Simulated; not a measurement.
```yaml
crystal:
  periodic: [true, true, true]
  atoms:
    - {symbol: Si, position_ang: [-0.915105, 1.526236, -0.798795]}
    - {symbol: B, position_ang: [0.000906, -0.010473, 0.054897]}
    - {symbol: C, position_ang: [0.301350, -0.926073, 1.245768]}
    - {symbol: C, position_ang: [0.971010, -1.189596, -0.096485]}
    - {symbol: H, position_ang: [-1.766653, 1.009683, -1.908244]}
    - {symbol: H, position_ang: [-1.777195, 2.320022, 0.117359]}
    - {symbol: H, position_ang: [0.103215, 2.439938, -1.389666]}
    - {symbol: H, position_ang: [-0.461139, -1.621999, 1.584994]}
    - {symbol: H, position_ang: [0.914135, -0.550688, 2.060888]}
    - {symbol: H, position_ang: [0.659379, -2.062689, -0.663248]}
    - {symbol: H, position_ang: [2.035498, -0.991259, -0.186970]}
basis:
  gaussian: {orbitals: STO-3G}
hamiltonian: {xc: {name: B2PLYP}}
output: {forces: true}
```

```sh
$ dft run in.yaml --threads 2 --pin off --events-out ev --progress --plain --max-ram 4352MiB
```

Shortened log:

```
Error: YAML parse error: error: line 2 column 3: crystal: missing field `lattice` (a structure is typed as `lattice` and `atoms`, a molecule's as `atoms` in Å alone, or read from a run's directory, `checkpoint`)
 --> <input>:2:3
1 | crystal:
2 |   periodic: [true, true, true]
3 |   atoms:
4 |     - {symbol: Si, position_ang: [-0.915105, 1.526236, -0.798795]}
```

In this input the molecule is marked periodic without a cell. The input was rejected before any iteration.
